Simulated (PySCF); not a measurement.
These 2 structures share the formula C7H10O. Level of theory: PBE0-D3(BJ)/def2-SVP geometry optimisation, gas phase in PySCF. One conformer each; no zero-point energy, no entropy. No frequencies were run at this level. Point groups hold within 0.08 Å.

Question: Rank from lowest to highest electronic energy at this level (kcal/mol).
A. `[O:1]=[C:2]([CH:3]1[CH2:4][CH2:5]1)[CH:6]1[CH2:7][CH2:8]1` with O1–C2–C3–C4 31°, O1–C2–C6–C7 -35°
B. `[CH2:1]=[CH:2]/[CH:3]=[C:4]1\[CH2:5][C@H:6]1[CH2:7][OH:8]` with C1–C2–C3–C4 179°, C5–C6–C7–O8 -74°, C6–C7–O8–H -59°

Answer: A (0.0), B (30.4).

As drawn, the lower has a C=O bond, which the higher lacks; the higher has an O–H bond and a C=C bond outside aromatic rings, which the lower lacks.

```
            SMILES      E (Eh)  E rel (kcal/mol)  dipole (D)  point group       A, B, C (MHz)
   O=C(C1CC1)C1CC1  -347.29460               0.0        2.56     near C2v    5637, 1188, 1156
C=C/C=C1\C[C@H]1CO  -347.24613              30.4        1.45           C1  7242, 797.8, 758.1
```

Timing: of two timed runs behind this (PBE0-D3(BJ)/def2-SVP geometry optimisation; inputs of 18 atoms), the shorter took 54 s of wall time and the longer 67 s, on one thread of Arm Neoverse V1 (where recorded). Some hosts were shared with other jobs, which can slow a run.
